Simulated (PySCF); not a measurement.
Here is a job for PySCF.
```python
from pyscf import gto, scf, mcscf, mrpt
import numpy

mol = gto.M(
    atom='''
C    -0.00000000   -0.00000000   -0.68022344
F     0.00000000    0.00000000    0.45348229
''',
    basis='6-31g',
    charge=1,
    verbose=4,
)

mf = scf.RHF(mol)
mf.kernel()
mc = mcscf.CASCI(mf, 5, 6)
mc.fix_spin_(ss=0.0)
mc.kernel()
occ = numpy.linalg.eigvalsh(mc.fcisolver.make_rdm1(mc.ci, mc.ncas, mc.nelecas))[::-1]
ss = mc.fcisolver.spin_square(mc.ci, mc.ncas, mc.nelecas)[0]
print('natural occupations', occ.round(4), ' <S^2>', round(ss, 4))
e2 = mrpt.NEVPT(mc).kernel()
print('E(NEVPT2) = %.10f' % (mc.e_tot + e2))
```

What nuclear repulsion energy does CASCI(6,5)+NEVPT2/6-31G (PySCF) give?

25.2055 Eh

Predict the total energy from CASCI(6,5)+NEVPT2/6-31G.

-136.9583 Eh

Estimate the SCF-reference HOMO energy that CASCI(6,5)+NEVPT2/6-31G returns for this input.

-26.64 eV
